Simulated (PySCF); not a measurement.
Members of one series of related molecules.

All values: PBE0/def2-SVPD (PySCF) at PBE0-D3(BJ)/def2-SVP geometries, gas phase, one conformer each. Core orbitals are frozen in the response; Δα² is half the sum of the squared differences of the principal polarisabilities. The calculation is non-relativistic, for germanium too.

**Question.** Rank by HOMO–LUMO gap, lowest first.
A. `CN(C)C(=O)[SiH2]C([SiH3])[SiH3]`
B. `CC(=O)[SiH2]C([SiH3])[SiH3]`
C. `FC(F)(F)[SiH2]C([SiH3])[SiH3]`
D. `N(C=O)[SiH2]C([SiH3])[SiH3]`
E. `CS[SiH2]C([SiH3])[SiH3]`
F. `[SiH3]S[SiH2]C([SiH3])[SiH3]`

**Answer.** B (5.67 eV), E (6.66 eV), A (6.84 eV), F (7.11 eV), D (7.67 eV), C (8.68 eV).

**Question.** Rank by polarisability anisotropy Δα, highest first.
A. `[O:1]=[CH:2][NH:3][SiH2:4][CH:5]([SiH3:6])[SiH3:7]` with O1–C2–N3–Si4 -1°, C2–N3–Si4–C5 -62°, N3–Si4–C5–Si6 -170°
B. `[SiH3:1][CH:2]([SiH3:3])[SiH2:4][N:5]1[CH2:6][CH2:7][CH2:8][CH2:9]1` with Si1–C2–Si4–N5 161°, C2–Si4–N5–C6 -114°, Si4–N5–C6–C7 166°, N5–C6–C7–C8 35°, C6–C7–C8–C9 -39°, C7–C8–C9–N5 29°
C. `[CH3:1][SiH2:2][CH:3]([SiH3:4])[SiH3:5]` with C1–Si2–C3–Si4 -65°
D. `[CH3:1][S:2][SiH2:3][CH:4]([SiH3:5])[SiH3:6]` with C1–S2–Si3–C4 174°, S2–Si3–C4–Si5 -172°
E. `[SiH3:1][CH:2]([SiH3:3])[SiH2:4][O:5][GeH3:6]` with Si1–C2–Si4–O5 77°, C2–Si4–O5–Ge6 -8°
F. `[CH3:1][C:2](=[O:3])[SiH2:4][CH:5]([SiH3:6])[SiH3:7]` with C1–C2–Si4–C5 -163°, C2–Si4–C5–Si6 -50°

**Answer.** D (6.90 Å³), B (6.12 Å³), C (3.79 Å³), A (3.40 Å³), F (3.15 Å³), E (1.82 Å³).

**Question.** Rank by dipole moment, lowest first.
A. `[CH3:1][S:2][SiH2:3][CH:4]([SiH3:5])[SiH3:6]` with C1–S2–Si3–C4 174°, S2–Si3–C4–Si5 -172°
B. `[SiH3:1][CH:2]([SiH3:3])[SiH2:4][N:5]1[CH2:6][CH2:7][CH2:8][CH2:9]1` with Si1–C2–Si4–N5 161°, C2–Si4–N5–C6 -114°, Si4–N5–C6–C7 166°, N5–C6–C7–C8 35°, C6–C7–C8–C9 -39°, C7–C8–C9–N5 29°
C. `[SiH3:1][CH:2]([SiH3:3])[SiH2:4][O:5][GeH3:6]` with Si1–C2–Si4–O5 77°, C2–Si4–O5–Ge6 -8°
D. `[O:1]=[CH:2][NH:3][SiH2:4][CH:5]([SiH3:6])[SiH3:7]` with O1–C2–N3–Si4 -1°, C2–N3–Si4–C5 -62°, N3–Si4–C5–Si6 -170°
E. `[F:1][C:2]([F:3])([F:4])[SiH2:5][CH:6]([SiH3:7])[SiH3:8]` with C2–Si5–C6–Si7 51°
F. `[CH3:1][N:2]([CH3:3])[C:4](=[O:5])[SiH2:6][CH:7]([SiH3:8])[SiH3:9]` with C1–N2–C4–O5 -179°, N2–C4–Si6–C7 174°, C4–Si6–C7–Si8 53°

**Answer.** C (0.55 D), A (1.20 D), B (1.81 D), E (2.15 D), D (2.69 D), F (4.04 D).

All values together:

```csv
SMILES,formula,μ (D),HOMO (eV),LUMO (eV),α (Å³),Δα (Å³),electrons,α per electron (Å³),ΔSCF removal energy (eV)
NC[SiH2]C([SiH3])[SiH3],C2H13NSi3,1.09,-6.59,-0.03,17.24,2.40,74,0.233,8.60
CS[SiH2]C([SiH3])[SiH3],C2H12SSi3,1.20,-6.95,-0.29,19.26,6.90,82,0.235,8.89
[SiH3]S[SiH2]C([SiH3])[SiH3],CH12SSi4,0.63,-7.45,-0.34,21.46,7.62,90,0.238,9.24
[SiH3]C([SiH3])[SiH2][O][GeH3],CH12GeOSi3,0.55,-8.25,-0.33,18.64,1.82,100,0.186,9.84
FC(F)(F)[SiH2]C([SiH3])[SiH3],C2H9F3Si3,2.15,-8.95,-0.27,16.06,3.71,90,0.178,10.61
O=CN[SiH2]C([SiH3])[SiH3],C2H11NOSi3,2.69,-7.96,-0.29,17.18,3.40,80,0.215,9.91
CN(C)C(=O)[SiH2]C([SiH3])[SiH3],C4H15NOSi3,4.04,-7.21,-0.37,21.61,8.53,96,0.225,8.87
[SiH3]C([SiH3])[SiH2]N1CCCC1,C5H17NSi3,1.81,-6.21,0.20,21.80,6.12,96,0.227,7.83
C[SiH2]C([SiH3])[SiH3],C2H12Si3,1.27,-8.52,0.12,16.03,3.79,66,0.243,10.18
CC(=O)[SiH2]C([SiH3])[SiH3],C3H12OSi3,2.66,-7.09,-1.42,18.07,3.15,80,0.226,8.94
```

Conformers: `[NH2:1][CH2:2][SiH2:3][CH:4]([SiH3:5])[SiH3:6]` with H–N1–C2–Si3 -48° and 73°, N1–C2–Si3–C4 -57°, C2–Si3–C4–Si5 -68°; `[CH3:1][S:2][SiH2:3][CH:4]([SiH3:5])[SiH3:6]` with C1–S2–Si3–C4 174°, S2–Si3–C4–Si5 -172°; `[SiH3:1][S:2][SiH2:3][CH:4]([SiH3:5])[SiH3:6]` with Si1–S2–Si3–C4 -146°, S2–Si3–C4–Si5 169°; `[SiH3:1][CH:2]([SiH3:3])[SiH2:4][O:5][GeH3:6]` with Si1–C2–Si4–O5 77°, C2–Si4–O5–Ge6 -8°; `[F:1][C:2]([F:3])([F:4])[SiH2:5][CH:6]([SiH3:7])[SiH3:8]` with C2–Si5–C6–Si7 51°; `[O:1]=[CH:2][NH:3][SiH2:4][CH:5]([SiH3:6])[SiH3:7]` with O1–C2–N3–Si4 -1°, C2–N3–Si4–C5 -62°, N3–Si4–C5–Si6 -170°; `[CH3:1][N:2]([CH3:3])[C:4](=[O:5])[SiH2:6][CH:7]([SiH3:8])[SiH3:9]` with C1–N2–C4–O5 -179°, N2–C4–Si6–C7 174°, C4–Si6–C7–Si8 53°; `[SiH3:1][CH:2]([SiH3:3])[SiH2:4][N:5]1[CH2:6][CH2:7][CH2:8][CH2:9]1` with Si1–C2–Si4–N5 161°, C2–Si4–N5–C6 -114°, Si4–N5–C6–C7 166°, N5–C6–C7–C8 35°, C6–C7–C8–C9 -39°, C7–C8–C9–N5 29°; `[CH3:1][SiH2:2][CH:3]([SiH3:4])[SiH3:5]` with C1–Si2–C3–Si4 -65°; `[CH3:1][C:2](=[O:3])[SiH2:4][CH:5]([SiH3:6])[SiH3:7]` with C1–C2–Si4–C5 -163°, C2–Si4–C5–Si6 -50°.

**Question.** By how much does the ΔSCF value exceed −ε(HOMO) over the species that have both?

**Answer.** By 1.59 to 2.01 eV, 1.77 eV on average, over 10 species.

Timing: 10 timed runs behind this (TDDFT PBE0/def2-SVPD; inputs of 17 to 26 atoms) needed 97 s to 13 min of wall time each (median 4 min), on one thread of various Arm Neoverse processors. The hosts were shared, so the times are rough.
